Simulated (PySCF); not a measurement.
Partial charges of `C[B@@H-]([NH3+])C#N`

Compound: C2H7BN2.
Atom-mapped SMILES: `[CH3:1][B@@H-:2]([NH3+:3])[C:4]#[N:5]` (hydrogens: H6, H7, H8 on C1; H9 on B2; H10, H11, H12 on N3)

Geometry (PBE0-D3(BJ)/def2-SVP, Å), atoms numbered from 1 in this order:
```
atom  x, y, z in Å
C1     1.4839   -0.1942    0.3514
B2     0.1485    0.2933   -0.3993
N3    -1.1042   -0.6148    0.1421
C4    -0.2875    1.7767   -0.0472
N5    -0.6445    2.8429    0.2423
H6     1.7315   -1.2468    0.1290
H7     1.4370   -0.0810    1.4490
H8     2.3421    0.4065    0.0128
H9     0.1554    0.1198   -1.6107
H10   -1.9831   -0.3385   -0.2990
H11   -1.2188   -0.5157    1.1534
H12   -0.9403   -1.6017   -0.0617
```

Density: PBE0/pcSseg-1 (PySCF); schemes: Mulliken, IAO, Hirshfeld and ESP-fitted. Geometry: PBE0-D3(BJ)/def2-SVP; no solvent, vibrations or thermal averaging.

Q: Atoms with like bonding are taken together and averaged. For which atoms does the sign change between the 4 schemes (beyond +0.03 e in one, beyond −0.03 e in another)?

A: B2 and C4.

Q: Do the Mulliken, IAO, Hirshfeld and ESP-fitted schemes agree on where the charge is lowest?

A: The schemes don't all agree: Mulliken C1 (-0.501); IAO C1 (-0.545); Hirshfeld N5 (-0.267); ESP-fitted N3 (-0.731).

Q: Give the atomic charges in each scheme.

A: In e; atoms taken as equivalent share a row and are averaged (×n: the atom named and its like, n in all):

```json
{"atom": "C1", "environment": "sp3 carbon bound to boron", "Mulliken": "-0.501", "IAO": "-0.545", "Hirshfeld": "-0.204", "ESP-fitted": "-0.566"}
{"atom": "B2", "environment": "four-coordinate boron", "Mulliken": "+0.204", "IAO": "-0.083", "Hirshfeld": "+0.042", "ESP-fitted": "+0.546"}
{"atom": "N3", "environment": "nitrogen bonded to B and 3 H", "Mulliken": "-0.348", "IAO": "-0.414", "Hirshfeld": "-0.072", "ESP-fitted": "-0.731"}
{"atom": "C4", "environment": "cyano carbon", "Mulliken": "-0.133", "IAO": "+0.027", "Hirshfeld": "-0.019", "ESP-fitted": "+0.079"}
{"atom": "N5", "environment": "cyano nitrogen", "Mulliken": "-0.276", "IAO": "-0.276", "Hirshfeld": "-0.267", "ESP-fitted": "-0.451"}
{"atom": "H6/H7/H8", "environment": "methyl hydrogen", "Mulliken": "+0.111", "IAO": "+0.134", "Hirshfeld": "+0.029", "ESP-fitted": "+0.104"}
{"atom": "H9", "environment": "B–H hydrogen", "Mulliken": "+0.028", "IAO": "-0.008", "Hirshfeld": "-0.085", "ESP-fitted": "-0.237"}
{"atom": "H10/H11/H12", "environment": "N–H hydrogen", "Mulliken": "+0.232", "IAO": "+0.299", "Hirshfeld": "+0.173", "ESP-fitted": "+0.349"}
```

Mean size of the charges over all atoms: ESP-fitted 0.331 e, IAO 0.221 e, Mulliken 0.210 e, Hirshfeld 0.108 e. Each set sums to the total charge, 0, to within 0.001 e. The Mulliken scheme counts on each atom the diagonal of the density matrix times the overlap matrix over that atom's basis functions. The Hirshfeld scheme divides the density at each point in proportion to the densities of the neutral, spherically averaged free atoms.

Some averages cover members that differ in this geometry: H6/H7/H8, Mulliken +0.097 to +0.133; H6/H7/H8, IAO +0.122 to +0.157; H6/H7/H8, ESP-fitted +0.092 to +0.121 e.

Q: How many electrons does the Hirshfeld scheme count on C4?

A: Z − q = 6 − (-0.019) = 6.019.

Q: Sum the charges by element, for elements with more than one atom.

A: 
```
element  atoms  Mulliken     IAO  Hirshfeld  ESP-fitted
      C      2    -0.634  -0.518     -0.223      -0.487
      N      2    -0.624  -0.690     -0.339      -1.181
      H      7    +1.054  +1.292     +0.520      +1.122
```

Q: How closely do the schemes follow one another over all atoms?

A: Correlation coefficient and root-mean-square difference: Mulliken with IAO 0.92, 0.105 e; Mulliken with ESP-fitted 0.91, 0.195 e; IAO with Hirshfeld 0.86, 0.168 e; Mulliken with Hirshfeld 0.86, 0.143 e; IAO with ESP-fitted 0.83, 0.222 e; Hirshfeld with ESP-fitted 0.82, 0.288 e.

Timing: the PBE0/pcSseg-1 NMR shielding run behind this (12 atoms in its input) took 6.6 s of wall time on one thread (processor not recorded).
